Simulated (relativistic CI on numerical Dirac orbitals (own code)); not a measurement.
Radial parameters of Bk⁹⁺

Calculated at this level of theory: Dirac-Coulomb-Breit CI, KLI orbitals optimised for each configuration, model QED (radiative potential, 1s self-energy scaled to tabulated hydrogen-like ionisation energies), unscaled Slater integrals (own radial code, finite nucleus).

Slater integrals F^k, G^k are unscaled and averaged over j, outside the closed core [Xe] 4f14 5d10 6s2; ζ comes from projecting the Hamiltonian with its Breit term on Σ l·s of the shell.

- 5f6 6p2: F^2(5f,5f) = 100370, F^4(5f,5f) = 66727, F^6(5f,5f) = 49428, ζ(5f) = 3717.7, F^2(6p,6p) = 75703, F^2(5f,6p) = 70366, G^2(5f,6p) = 41460, G^4(5f,6p) = 32154, ζ(6p) = 95710 cm⁻¹; <r>(5f) = 1.014, <r^2>(5f) = 1.189, <r>(6p) = 1.427, <r^2>(6p) = 2.264 (bohr units).
- 5f7 7s: F^2(5f,5f) = 100330, F^4(5f,5f) = 66720, F^6(5f,5f) = 49430, ζ(5f) = 3491, G^3(5f,7s) = 7941.8 cm⁻¹; <r>(5f) = 1.016, <r^2>(5f) = 1.192, <r>(7s) = 2.303, <r^2>(7s) = 5.85 (bohr units).

Averages of the first 2 configurations, taken without configuration mixing, which lowers the lowest level and can move excited configurations by several eV; other configurations of the list can lie among them:

```tsv
Configuration	Parity	States	Average energy above the lowest level (eV)
5f6 6p2	even	45045	35.9
5f7 7s	odd	6864	100.4
```

The calculation behind this took 11 s on one thread (processor not recorded).
